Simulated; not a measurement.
Reactions of BH6NSiTe, SMILES `B[Te][SiH2]N`.

Program: an electronic-structure code. Geometries: PBE0-D4/def2-TZVP. ΔE: electronic, gas phase. CBS: MP2 limit from def2 TZ/QZ plus the TZ coupled-cluster correction, frozen cores. Double bonds are as drawn, so ΔE can hold a change between cis and trans. def2 core potentials past Kr. For Se, Te outer-core shells are correlated without core-valence functions, which leaves a few kJ/mol of doubt a bond. Scalar relativity is left out up to krypton. One conformer a species, not always the lowest. Close contacts that the SMILES don't draw, and that count in the energies: F···B 1.87 Å in `B[SiH2]C(B)F`.

```csv
reaction,CCSD(T)/CBS(def2) (kJ/mol)
`B[Te][SiH2]N` + `CNCO` → `N[SiH2]NCO` + `B[Te]C`,-50
`B[Te][SiH2]N` + `BC(F)[SiH3]` → `N[SiH2][TeH]` + `B[SiH2]C(B)F`,?
`B[Te][SiH2]N` + `CC(C)=O` → `CC(=O)[SiH2]N` + `B[Te]C`,92
`B[Te][SiH2]N` + `C/N=C\N` → `N/C=N/[SiH2]N` + `B[Te]C`,-47
`B[Te][SiH2]N` + `C[SiH](N)O` → `N[SiH2][SiH](N)O` + `B[Te]C`,113
`B[Te][SiH2]N` + `CC(Cl)Cl` → `B[Te]C` + `N[SiH2]C(Cl)Cl`,61
`B[Te][SiH2]N` + H₂Se → `N[SiH2][SeH]` + `B[TeH]`,-11
`B[Te][SiH2]N` + `CCO` → `CCO[SiH2]N` + `B[TeH]`,-50
`B[Te][SiH2]N` + `CCF` → `N[SiH2]CF` + `B[Te]C`,?
`B[Te][SiH2]N` + `C[SiH2]CF` → `B[SiH](C)CF` + `N[SiH2][TeH]`,?
```

**Question.** Fill in the missing values. (An estimate is asked.)

**Answer.** Computed: `B[Te][SiH2]N` + `BC(F)[SiH3]` → `N[SiH2][TeH]` + `B[SiH2]C(B)F`: +94.5 kJ/mol; `B[Te][SiH2]N` + `CCF` → `N[SiH2]CF` + `B[Te]C`: +81.7 kJ/mol; `B[Te][SiH2]N` + `C[SiH2]CF` → `B[SiH](C)CF` + `N[SiH2][TeH]`: +100.3 kJ/mol.

Largest T1 diagnostic: 0.015, for `B[TeH]`.

Wall times of runs on species here (3 to 14 atoms): PBE0-D4/def2-TZVP relaxation (24 runs), 3.7 to 92 s each; PBE0-D4/def2-TZVP vibrational analysis (18 runs), 4.5 s to 3.7 min each. They ran on 2 to 4 threads of various AMD EPYC, Arm Neoverse and Intel Xeon processors (where recorded). Some hosts were shared, so the times are rough. The program was a development build.
